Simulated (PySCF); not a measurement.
# 29Si chemical shifts

Averaged over atoms made equivalent by symmetry, fast rotation or ring inversion, non-relativistic, gas phase, one computed conformer. Geometry from GFN2-xTB; NMR shieldings at PBE0/pcSseg-1/GIAO; PySCF.

Shieldings were converted by a linear fit to measured shifts: 29Si (scatter 8.9 ppm rms, 25.8 ppm with the 6 outliers that the fit left out vs TMS, solution or neat liquid). A few per cent of atoms miss by over 2 rms, more outside the fitted compound classes.

**Question.** Give the 29Si shifts of `CC#CC#CCN([SiH3])[SiH3]`, `[SiH3]/C=C/[SiH2]n1cccc1`, `CC[S@@](=O)CC[C@@H](C)[SiH3]`.

**Answer.** 
| compound | environment | δ (ppm) |
| --- | --- | --- |
| CC#CC#CCN([SiH3])[SiH3] | silicon bonded to N, 3 H (×2) | -43.1 |
| [SiH3:1]/[CH:2]=[CH:3]/[SiH2:4][n:5]1[cH:6][cH:7][cH:8][cH:9]1 | Si4: silicon bonded to C, N, 2 H | -34.9 |
| [SiH3:1]/[CH:2]=[CH:3]/[SiH2:4][n:5]1[cH:6][cH:7][cH:8][cH:9]1 | Si1: silicon bonded to C, 3 H | -64.7 |
| CC[S@@](=O)CC[C@@H](C)[SiH3] | silicon bonded to C, 3 H | -59.0 |

**Question.** Order these by 29Si shift, lowest first.
A. C[C@@H](CCC[SiH3])[S@@](C)=O
B. CS[SiH2]F
C. CC(=O)O[Si@@H](N)C#N
D. CSC[C@@H]([SiH3])[C@@H](C)CO
E. C#CCN[SiH2]C(F)(F)CF

**Answer.** D (-73.2 ppm, silicon bonded to C, 3 H), A (-65.0 ppm, silicon bonded to C, 3 H), C (-52.2 ppm, silicon bonded to C, N, O, H), E (-42.9 ppm, silicon bonded to C, N, 2 H), B (0.8 ppm, silicon bonded to F, S, 2 H).

Run times: 8 timed runs behind this (PBE0/pcSseg-1 NMR shielding; inputs of 9 to 25 atoms) took 20 to 95 s of wall time each (median 63 s), on one thread of various Arm Neoverse and Intel Xeon processors (where recorded). Some hosts were shared with other jobs, which can slow a run.
